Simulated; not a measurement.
Results of a calculation; reference values are marked as such.
All-electron atom: Es4+ in [Rn] 5f9. Code: a radial shooting solver on a logarithmic mesh with Libxc functionals. Model: scalar-relativistic Kohn-Sham, PBE, spin-unpolarised, spherical densities, point nucleus.

Normalised radial functions P(r) = r R(r), r in bohr:

r	5d	6p
0.0005062	0.0000	0.0011
0.0005846	0.0000	0.0013
0.0006751	0.0000	0.0017
0.0007859	0.0000	0.0021
0.0009077	0.0000	0.0027
0.001048	0.0000	0.0034
0.001211	0.0001	0.0042
0.001398	0.0001	0.0053
0.001615	0.0001	0.0066
0.00188	0.0002	0.0084
0.002171	0.0003	0.0105
0.002507	0.0005	0.0131
0.002895	0.0007	0.0163
0.003344	0.0010	0.0202
0.003862	0.0014	0.0251
0.004496	0.0021	0.0314
0.005192	0.0030	0.0386
0.005996	0.0043	0.0473
0.006925	0.0063	0.0576
0.007997	0.0090	0.0697
0.009236	0.0129	0.0836
0.01075	0.0188	0.1001
0.01242	0.0267	0.1172
0.01434	0.0377	0.1352
0.01656	0.0527	0.1529
0.01913	0.0729	0.1689
0.02227	0.1014	0.1815
0.02572	0.1367	0.1867
0.0297	0.1811	0.1818
0.0343	0.2352	0.1638
0.03961	0.2983	0.1297
0.04575	0.3677	0.0781
0.05326	0.4420	0.0062
0.06151	0.5036	-0.0730
0.07103	0.5438	-0.1529
0.08203	0.5465	-0.2188
0.09474	0.4952	-0.2533
0.1094	0.3769	-0.2401
0.1274	0.1758	-0.1644
0.1471	-0.0737	-0.0389
0.1699	-0.3471	0.1158
0.1962	-0.5925	0.2601
0.2266	-0.7479	0.3464
0.2638	-0.7521	0.3302
0.3046	-0.5731	0.1985
0.3518	-0.2277	-0.0216
0.4063	0.2263	-0.2678
0.4692	0.6975	-0.4580
0.5419	1.0857	-0.5177
0.6309	1.3194	-0.3981
0.7286	1.3426	-0.1302
0.8415	1.1992	0.2207
0.9718	0.9533	0.5660
1.122	0.6783	0.8272
1.296	0.4320	0.9578
1.509	0.2366	0.9461
1.743	0.1176	0.8216
2.012	0.0509	0.6349
2.324	0.0188	0.4370
2.684	0.0059	0.2668
3.1	0.0015	0.1427
3.609	0.0003	0.0624
4.168	0.0000	0.0238
4.813	0.0000	0.0074

5d: eigenvalue -179.44 eV, 2 radial nodes at r = 0.141, 0.379 bohr, <r> = 0.754 bohr, 90 % of the charge inside 1.09 bohr. 6p: eigenvalue -66.532 eV, 4 radial nodes at r = 0.0539, 0.153, 0.347, 0.770 bohr, <r> = 1.53 bohr, 90 % of the charge inside 2.18 bohr.

The calculation behind this took 0.19 s of wall time on one thread (processor not recorded).
